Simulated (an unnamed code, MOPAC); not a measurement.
Molecule: ZnF (charge +1, singlet). SMILES: [Zn+][F]
Geometry from a B3LYP-D3(BJ)/def2-TZVP (unnamed code) optimisation:
```xyz
2

Zn     0.0000     0.0000    -0.3980
F      0.0000     0.0000     1.3268
```
Charge +1, spin multiplicity 1.

Unscaled harmonic wavenumbers (cm⁻¹) in rising order, each level at its own minimum reached from this structure; the order of modes can differ between levels, and a negative number is imaginary. B3LYP-D3(BJ)/def2-TZVP (unnamed code): 697.

PM7 (MOPAC): 514. Zero-point energy 0.7 against 1.0 kcal/mol; where all levels lie over 400 cm⁻¹, the wavenumbers are on average 0.738 times those of B3LYP-D3(BJ)/def2-TZVP.

B3LYP/6-31G* with LANL2DZ past Ar (unnamed code): 742. Zero-point energy 1.1 against 1.0 kcal/mol; where all levels lie over 400 cm⁻¹, the wavenumbers are on average 1.066 times those of B3LYP-D3(BJ)/def2-TZVP.
